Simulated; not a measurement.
All-electron atom: the neon ion Ne2+ in [He] 2s2 2p4. All-electron calculation, scalar-relativistic Kohn-Sham, Wu-Cohen GGA, spin-unpolarised, spherical densities, point nucleus. Program: a radial shooting solver on a logarithmic mesh with Libxc functionals.

Normalised radial functions P(r) = r R(r), r in bohr:

| r | 1s | 2s | 2p |
|---|---|---|---|
| 0.01249 | 0.6735 | 0.1720 | 0.0049 |
| 0.01537 | 0.8052 | 0.2054 | 0.0074 |
| 0.01878 | 0.9501 | 0.2421 | 0.0108 |
| 0.02293 | 1.1127 | 0.2829 | 0.0157 |
| 0.02824 | 1.2987 | 0.3292 | 0.0232 |
| 0.03449 | 1.4899 | 0.3759 | 0.0335 |
| 0.04246 | 1.6939 | 0.4242 | 0.0488 |
| 0.05186 | 1.8842 | 0.4664 | 0.0695 |
| 0.06335 | 2.0540 | 0.4992 | 0.0982 |
| 0.07799 | 2.1891 | 0.5156 | 0.1388 |
| 0.09526 | 2.2578 | 0.5052 | 0.1912 |
| 0.1173 | 2.2438 | 0.4565 | 0.2621 |
| 0.1433 | 2.1330 | 0.3633 | 0.3482 |
| 0.175 | 1.9228 | 0.2177 | 0.4524 |
| 0.2154 | 1.6123 | 0.0092 | 0.5778 |
| 0.2631 | 1.2575 | -0.2374 | 0.7085 |
| 0.324 | 0.8788 | -0.5197 | 0.8438 |
| 0.3957 | 0.5549 | -0.7827 | 0.9578 |
| 0.4833 | 0.3056 | -0.9957 | 1.0371 |
| 0.595 | 0.1378 | -1.1212 | 1.0630 |
| 0.7268 | 0.0522 | -1.1234 | 1.0211 |
| 0.8948 | 0.0147 | -1.0039 | 0.9083 |
| 1.093 | 0.0032 | -0.8022 | 0.7471 |
| 1.335 | 0.0005 | -0.5646 | 0.5584 |
| 1.644 | 0.0000 | -0.3355 | 0.3655 |
| 2.007 | 0.0000 | -0.1718 | 0.2129 |
| 2.472 | 0.0000 | -0.0693 | 0.1024 |
| 3.019 | 0.0000 | -0.0225 | 0.0411 |

1s: eigenvalue -880.43 eV, 0 radial nodes, <r> = 0.158 bohr, 90 % of the charge inside 0.283 bohr. 2s: eigenvalue -77.960 eV, 1 radial node at r = 0.217 bohr, <r> = 0.830 bohr, 90 % of the charge inside 1.31 bohr. 2p: eigenvalue -54.824 eV, 0 radial nodes, <r> = 0.810 bohr, 90 % of the charge inside 1.37 bohr.

The calculation behind this took 0.06 s of wall time on one thread (processor not recorded).
